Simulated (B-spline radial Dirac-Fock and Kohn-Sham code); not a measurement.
X-ray emission lines of Es⁶⁹⁺

System: einsteinium as Es⁶⁹⁺, [Ar] 3d10 4s2.

Input file task.json (cfg lists n, l and occupation; rrms is the nuclear radius in fm):

```json
{"items": [{
  "Z": 99,
  "q": 69,
  "cfg": [[1, 0, 2], [2, 0, 2], [2, 1, 6], [3, 0, 2], [3, 1, 6], [3, 2, 10], [4, 0, 2]],
  "A": 252,
  "rrms": 5.8505,
  "do": ["binding"]
}]}
```

Command: `python xray_run.py task.json out`

These are calculated numbers from a radial B-spline solver; the model is Dirac-Fock energy differences between relaxed states, corrected for Breit and QED terms. A line energy is the difference of two single-hole energies; the list is a selection of electric-dipole transitions between resolved j subshells. Electron correlation is not included.

```tsv
line	energy (keV)	wavelength (Å)
K-M3	133.548	0.092839
K-M2	132.182	0.093798
K-L3	118.129	0.10496
K-L2	112.617	0.11009
L2-N1	24.910	0.49772
L1-M3	21.836	0.56779
L2-M4	21.512	0.57635
L1-M2	20.470	0.60568
L3-N1	19.398	0.63915
L2-M1	19.164	0.64697
L3-M5	16.266	0.76222
L3-M4	16.000	0.77490
L3-M1	13.652	0.90820
M2-N1	5.3459	2.3192
M3-N1	3.9800	3.1152
```
